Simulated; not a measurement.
Cartesian coordinates in Å:
```
F -1.9122 1.1842 -0.2925
C -1.7125 -0.1176 0.0718
F -1.8024 -0.8740 -1.0628
Si 0.0300 -0.3216 0.8650
Si 1.6659 0.3388 -0.6706
H -2.5489 -0.4049 0.7200
H 0.1677 -1.7517 1.2494
H 0.0476 0.5134 2.0956
H 1.4639 1.7617 -1.0452
H 1.5942 -0.5134 -1.8848
H 3.0068 0.1850 -0.0458
```

Total charge 0; spin multiplicity 1.

Q: List the PBE0/def2-TZVPP orbital energies in eV. (Best estimate.)

A: the program gave: Occupied: -1802.83, -1802.68, -674.35, -674.35, -282.30, -145.22, -145.06, -99.87, -99.86, -99.86, -99.72, -99.70, -99.70, -35.01, -33.48, -19.69, -16.36, -15.44, -15.34, -14.90, -13.32, -12.25, -11.60, -11.46, -10.41, -10.07, -9.78, -8.98, -8.40. Lowest empty: -0.23, 0.15, 0.36, 0.94, 1.18, 1.20, 2.12, 2.17.
